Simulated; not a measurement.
Hf2C2⁺. Total charge 1; doublet. Geometry B3LYP-D4/def2-TZVP, that of the neutral singlet; atoms count from 1.

Cartesian coordinates in Å:
```
Hf -0.3281 -0.6439 1.3272
Hf 1.0004 -0.0742 -1.1302
C -0.9217 -0.3192 -0.5723
C 0.2494 1.0373 0.3752
```

In the def2 sets Hf takes a core potential; there is no spin–orbit coupling. The structure comes from a short search, and lower isomers may exist.

Q: Estimate the Mulliken populations from the PBE0/def2-TZVP orbitals of the program.

A: 
| atom | charge (e) | spin (α − β) | d electrons |
| --- | --- | --- | --- |
| Hf1 | 0.84 | 0.55 | 2.24 |
| Hf2 | 0.84 | 0.55 | 2.24 |
| C3 | -0.34 | -0.05 | – |
| C4 | -0.34 | -0.05 | – |
Mulliken values and Mayer orders depend strongly on the basis.

Q: Where does the spin sit?

A: Summed by element: Hf 1.10, C -0.10, of 1 unpaired in all. Largest on single atoms: Hf1 0.55, Hf2 0.55, C3 -0.05.

Q: And the Mayer bond orders between bonded heavy atoms (over 0.3)?

A: Hf1–Hf2 1.34 (2.85 Å); Hf1–C3 1.49 (2.02 Å); Hf1–C4 1.49 (2.02 Å); Hf2–C3 1.49 (2.02 Å); Hf2–C4 1.49 (2.02 Å). Values over 0.3 also appear between atoms too far apart for a bond (C3–C4 0.32 at 2.03 Å); they arise where an orbital or an unpaired electron spreads over both atoms.
